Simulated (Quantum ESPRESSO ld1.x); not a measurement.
Values are calculated unless marked as measured or tabulated.
Task: Po37+, configuration [Kr] 4d10 4f1 (the NIST ground configuration). Code: ld1.x of Quantum ESPRESSO 7.5. Model: Dirac Kohn-Sham, BLYP, spin-unpolarised, spherical densities, point nucleus; open shells are shared between the two j in proportion to 2j + 1. Some entries of the table are withheld. Estimate them.

| orbital | occ. | eigenvalue (eV) | <r> (bohr) | r(max) (bohr) |
|---|---|---|---|---|
| 1s1/2 | 2 | -94620.1 | 0.01553 | 0.0094 |
| 2s1/2 | 2 | -18293.4 | 0.06465 | 0.055 |
| 2p1/2 | 2 | -17638.5 | 0.05292 | 0.041 |
| 2p3/2 | 4 | -15182.0 | 0.06210 | 0.048 |
| 3s1/2 | 2 | -5568.49 | (1) | 0.155 |
| 3p1/2 | 2 | (2) | 0.1579 | (3) |
| 3p3/2 | 4 | (4) | 0.1741 | (5) |
| 3d3/2 | 4 | -4244.26 | 0.1510 | 0.125 |
| 3d5/2 | 6 | -4126.44 | 0.1559 | 0.129 |
| 4s1/2 | 2 | (6) | (7) | 0.340 |
| 4p1/2 | 2 | -2174.70 | 0.3462 | 0.335 |
| 4p3/2 | 4 | -2010.50 | 0.3730 | 0.362 |
| 4d3/2 | 4 | -1805.28 | 0.3639 | 0.348 |
| 4d5/2 | 6 | -1771.83 | 0.3715 | 0.354 |
| 4f5/2 | 0.428571 | -1521.34 | (8) | 0.294 |
| 4f7/2 | 0.571429 | -1511.86 | (9) | 0.297 |

Result: 
(1) 3s1/2 <r> (bohr): 0.1673
(2) 3p1/2 eigenvalue (eV): -5275.90
(3) 3p1/2 r(max) (bohr): 0.146
(4) 3p3/2 eigenvalue (eV): -4717.48
(5) 3p3/2 r(max) (bohr): 0.160
(6) 4s1/2 eigenvalue (eV): -2303.04
(7) 4s1/2 <r> (bohr): 0.3490
(8) 4f5/2 <r> (bohr): 0.3443
(9) 4f7/2 <r> (bohr): 0.3475

Timing: the run behind this took 1.1 s on one thread (processor not recorded).
